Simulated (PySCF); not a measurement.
Geometry (Å), X unknown:
```tsv
atom	x	y	z
X1	0.01	-0.01	0.21
Cl2	-0.01	-0.03	2.78
C3	0.02	0.00	-1.77
O4	0.03	0.00	-2.93
C5	2.07	0.01	0.23
O6	3.22	0.01	0.20
C7	-2.05	-0.02	0.21
O8	-3.20	-0.03	0.17
C9	0.00	2.05	0.25
O10	-0.01	3.20	0.25
C11	0.02	-2.06	0.23
O12	0.02	-3.21	0.22
```

Total charge -1, multiplicity 1, PBE0-D3(BJ)/def2-SVP geometry.

GIAO shieldings of the other atoms, PBE0, x2c-TZVPall-2c with free s on X and pcSseg-1 elsewhere, two-component X2C with screened spin–orbit coupling, gas phase (PySCF).

```csv
atoms,spin-free (ppm),with spin–orbit (ppm)
Cl2,1344.0,1386.4
O4,-51.7,-54.6
O6/O8/O10/O12,-61.5,-63.1
C3,-36.3,-25.4
C5/C7/C9/C11,-32.7,-27.5
```

The difference holds spin–orbit coupling and the nuclei's own spin-dependent field terms, which count from fluorine on.

Question: What is X, and roughly what is its own shielding with spin–orbit coupling?

Answer: X is tungsten (W); σ = 7825 ppm at X1. The compound is [WCl(CO)5]- ([O+]#[C-]->[W-]([Cl])(<-[C-]#[O+])(<-[C-]#[O+])(<-[C-]#[O+])<-[C-]#[O+], [C₅ClO₅W]-).

Run times: of two timed runs behind this (inputs of 12 atoms), the shorter needed 6.1 min of wall time and the longer 24 min, on one thread of Arm Neoverse V1. The hosts were shared with other jobs.
